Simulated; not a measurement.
`C[O][Mg][SH]` + `CNC` → `C[N](C)[Mg][SH]` + CH₃OH  (ligand exchange at a Mg–O bond)

Gas-phase electronic energies from the program, PBE0-D4/def2-TZVP geometries. CBS: MP2 limit from def2 TZ/QZ plus the TZ coupled-cluster correction, frozen cores. This one scheme is used for every species. For Mg outer-core shells are correlated without core-valence functions, which leaves a few kJ/mol of doubt a bond. One conformer a species, not always the lowest.

| level | ΔE (kJ/mol) |
| --- | --- |
| MP2/def2-SVP | 81.0 |
| CCSD(T)/def2-TZVPP | 69.6 |

(1) What does CCSD(T)/CBS give? (Estimate.)

Largest T1 diagnostic among the species: 0.011.

Answers

(1) Computed: +72.6 kJ/mol. The listed levels differ from it by 8.4, -3.0 kJ/mol.

The D4 term adds −3.4 kJ/mol with B3LYP and −2.0 kJ/mol with PBE0; it sums over pairs of atoms, weighted by their polarisabilities, and B3LYP, whose exchange is more repulsive, gets the larger term. In def2-TZVPP, CCSD(T) changes the Hartree–Fock value by −18.6 kJ/mol (the triples alone add −3.3 kJ/mol) and MP2 changes it by −17.8 kJ/mol. From BLYP to BHLYP (50 % exact exchange), in def2-TZVPP and without D4, ΔE moves by +6.8 kJ/mol.

B3LYP here is the variant with VWN-RPA as its local correlation; programs differ in this.

CCSD(T)/CBS has its own doubt, a few kJ/mol and more with outer-core shells, so smaller differences from it don't rank the levels.

Wall-clock times of runs on species here (6 to 12 atoms): PBE0-D4/def2-TZVPP single point (4 runs), 1.2 to 2.7 s each; CCSD(T)/def2-SVP single point (4 runs), 0.55 to 7 s each; PBE0-D4/def2-TZVP relaxation (4 runs), 6 to 20 s each; CCSD(T)/def2-TZVPP single point (4 runs), 6.5 s to 3.3 min each; PBE0-D4/def2-TZVP vibrational analysis (4 runs), 29 s to 2.7 min each. They ran on 2 to 4 threads (processor not recorded). The program was a development build.
